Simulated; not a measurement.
Md, configuration [Rn] 5f13 7s2.

All-electron calculation, scalar-relativistic Kohn-Sham, LB94 model potential, spin-polarised, spherical densities, finite nucleus; open shells are filled with parallel spins first (spin-orbit coupling, left out, can overturn this in heavy ions); Fermi nuclear charge, rms radius 5.89 fm (estimated from 0.836 A^(1/3) + 0.57 fm). Program: a radial shooting solver on a logarithmic mesh with Libxc functionals.

Energy parts (eV):
part                   energy
kinetic            1193541.16
electron-nucleus  -2504212.55
Hartree             356955.73
(The LB94 potential has no energy functional, so no total or exchange-correlation energy is given.)

Orbitals (lengths in bohr, moments of r in powers of bohr):
[
 {"orbital": "1s down", "occ.": "1", "eigenvalue (eV)": "-146650.4", "<r^2>": "0.0001981"},
 {"orbital": "1s up", "occ.": "1", "eigenvalue (eV)": "-146650.4", "<r^2>": "0.0001981"},
 {"orbital": "2s down", "occ.": "1", "eigenvalue (eV)": "-28481.55", "<r^2>": "0.002921"},
 {"orbital": "2s up", "occ.": "1", "eigenvalue (eV)": "-28481.54", "<r^2>": "0.002921"},
 {"orbital": "2p down", "occ.": "3", "eigenvalue (eV)": "-22789.13", "<r^2>": "0.002765"},
 {"orbital": "2p up", "occ.": "3", "eigenvalue (eV)": "-22789.12", "<r^2>": "0.002765"},
 {"orbital": "3s up", "occ.": "1", "eigenvalue (eV)": "-7407.505", "<r^2>": "0.01877"},
 {"orbital": "3s down", "occ.": "1", "eigenvalue (eV)": "-7407.466", "<r^2>": "0.01877"},
 {"orbital": "3p up", "occ.": "3", "eigenvalue (eV)": "-5861.122", "<r^2>": "0.02098"},
 {"orbital": "3p down", "occ.": "3", "eigenvalue (eV)": "-5861.069", "<r^2>": "0.02098"},
 {"orbital": "3d up", "occ.": "5", "eigenvalue (eV)": "-4707.052", "<r^2>": "0.01763"},
 {"orbital": "3d down", "occ.": "5", "eigenvalue (eV)": "-4707.016", "<r^2>": "0.01763"},
 {"orbital": "4s up", "occ.": "1", "eigenvalue (eV)": "-1988.968", "<r^2>": "0.08519"},
 {"orbital": "4s down", "occ.": "1", "eigenvalue (eV)": "-1988.855", "<r^2>": "0.08519"},
 {"orbital": "4p up", "occ.": "3", "eigenvalue (eV)": "-1487.614", "<r^2>": "0.1022"},
 {"orbital": "4p down", "occ.": "3", "eigenvalue (eV)": "-1487.542", "<r^2>": "0.1022"},
 {"orbital": "4d up", "occ.": "5", "eigenvalue (eV)": "-1048.450", "<r^2>": "0.1103"},
 {"orbital": "4d down", "occ.": "5", "eigenvalue (eV)": "-1048.386", "<r^2>": "0.1103"},
 {"orbital": "4f up", "occ.": "7", "eigenvalue (eV)": "-606.8267", "<r^2>": "0.1035"},
 {"orbital": "4f down", "occ.": "7", "eigenvalue (eV)": "-606.7362", "<r^2>": "0.1035"},
 {"orbital": "5s up", "occ.": "1", "eigenvalue (eV)": "-460.9423", "<r^2>": "0.3434"},
 {"orbital": "5s down", "occ.": "1", "eigenvalue (eV)": "-460.8864", "<r^2>": "0.3433"},
 {"orbital": "5p up", "occ.": "3", "eigenvalue (eV)": "-298.1868", "<r^2>": "0.4474"},
 {"orbital": "5p down", "occ.": "3", "eigenvalue (eV)": "-298.0344", "<r^2>": "0.4471"},
 {"orbital": "5d up", "occ.": "5", "eigenvalue (eV)": "-147.3482", "<r^2>": "0.6040"},
 {"orbital": "5d down", "occ.": "5", "eigenvalue (eV)": "-147.0965", "<r^2>": "0.6033"},
 {"orbital": "6s up", "occ.": "1", "eigenvalue (eV)": "-68.1847", "<r^2>": "1.671"},
 {"orbital": "6s down", "occ.": "1", "eigenvalue (eV)": "-67.7540", "<r^2>": "1.672"},
 {"orbital": "6p up", "occ.": "3", "eigenvalue (eV)": "-31.0488", "<r^2>": "2.791"},
 {"orbital": "6p down", "occ.": "3", "eigenvalue (eV)": "-30.6892", "<r^2>": "2.803"},
 {"orbital": "5f up", "occ.": "7", "eigenvalue (eV)": "-11.2890", "<r^2>": "1.433"},
 {"orbital": "5f down", "occ.": "6", "eigenvalue (eV)": "-10.9303", "<r^2>": "1.438"},
 {"orbital": "7s up", "occ.": "1", "eigenvalue (eV)": "-7.7334", "<r^2>": "13.84"},
 {"orbital": "7s down", "occ.": "1", "eigenvalue (eV)": "-7.6402", "<r^2>": "13.99"}
]

The highest occupied level is 7s down at -7.640 eV. The electron density at the nucleus is 1.499e+07 e/bohr^3 (large components only).

Timing: the calculation behind this needed 6.9 s (wall time) on one thread (processor not recorded).
